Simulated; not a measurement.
The gradient vanishes at this geometry of H3NSi3 (point group C1).

```xyz
7

Si    -2.3718    -0.1997     0.8797
N      1.0107     0.8338    -0.4062
Si     1.9569    -0.5085     0.0444
Si    -0.2371     0.1088     0.4128
H     -1.7279    -0.9083    -0.3905
H     -1.9605     1.0751     0.0422
H      3.3297    -0.4012    -0.5823
```
Charge 0, spin multiplicity 1.

Problem. A frequency calculation with PBE0/def2-TZVP, restricted as run follows. What does it show?

Solution. Minimum. Harmonic wavenumbers (cm⁻¹): 94, 150, 170, 221, 331, 373, 558, 624, 717, 894, 1009, 1024 (the lowest ones). Another start of this set ends 40.6 kcal/mol lower at this level (N[Si]1=[Si]=[SiH]1; Cs).
